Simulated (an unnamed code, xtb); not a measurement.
A geometry optimisation of C2BF− with r2SCAN-D4/def2-SVPD

The starting geometry of this gas-phase doublet has its atoms placed at random.

```yaml
atoms:
  - { symbol: C, position_ang: [1.2398, -0.0824, 1.3703] }
  - { symbol: C, position_ang: [0.1138, -0.1411, 0.2974] }
  - { symbol: B, position_ang: [-0.1608, -0.0430, -1.8286] }
  - { symbol: F, position_ang: [-0.8428, 1.2763, 0.0529] }
```

Q: One run relaxed it with r2SCAN-D4/def2-SVPD. What is a likely outcome?

A: It ends as `[C-]#C[B]F`. Distances that change by over a tenth: C1–C2 (1.56 → 1.27 Å). Contacts that close: C2–B3 (2.15 → 1.46 Å), B3–F4 (2.40 → 1.36 Å).

The energy falls by 7.61 eV over 17 steps:

```tsv
step	E − E(last) (eV)
1	7.608
3	4.271
5	4.033
6	4.008
8	1.291
10	0.233
12	0.026
13	0.013
15	0.000
17	0.000
```

Final geometry (Å):

```tsv
atom	x (Å)	y (Å)	z (Å)
C	1.4309	-0.5483	1.1035
C	0.5766	-0.0730	0.2939
B	-0.3286	0.3533	-0.7709
F	-1.3289	1.2779	-0.7344
```

From the same start GFN2-xTB reaches the same bonding as this run.

From so rough a start the end depends on the optimiser's path, so another program may land elsewhere. The end wasn't checked by frequencies. Open shells are spin-unrestricted. Run with the unnamed code, 5.2 min on 1 thread of AMD EPYC (Zen 3), with other jobs on the host.
